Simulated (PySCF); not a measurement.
Quadrupole couplings in SMILES [O+]#[C-]->[Pd](<-[PH3])(<-[PH3])<-[C-]#[O+], C₂H₆O₂P₂Pd

Bonds: Pd1-P2 2.404 Å, Pd1-P6 2.400 Å, Pd1-C10 1.956 Å, Pd1-C12 1.955 Å, C10-O11 1.142 Å, C12-O13 1.142 Å. P2 carries H3, H4, H5; P6 carries H7, H8, H9.

Calculated values (PySCF integrals, density fitting): field gradients with picture change, PBE0/pcSseg-1 (x2c-TZVPall-2c with s functions decontracted on Pd), spin–orbit X2C-1e with SNSO screening, gas phase, finite nuclei, structure from PBE0-D3(BJ)/def2-SVP.

Quadrupole moments (barn): 105Pd 0.66, 17O -0.02558. Density functionals give field gradients at transition metals only roughly, most of all for d10 centres.

Question: Give Vzz, the asymmetry η and eQq/h.

Answer: 
| nucleus | atoms | Vzz (au) | η | eQq/h (MHz) |
| --- | --- | --- | --- | --- |
| 105Pd | Pd1 | -0.763 | 0.76 | -118.4 |
| 17O | O11/O13 | -0.341 | 0.20 | 2.05 |

Question: What do the heavy atoms' gradients become without picture change?

Answer: 
```csv
atoms,with picture change,without
Pd1,-0.763,-0.921
```

Vzz in au. Without picture change the untransformed operator acts on decoupled orbitals, whose amplitude near the nucleus is too large.

Run time: the PySCF run behind this (13 atoms in its input) needed 7 min (wall time) on one thread of Intel Xeon Platinum 8488C, with a peak memory of 1.6 GiB. The host was shared with other jobs.
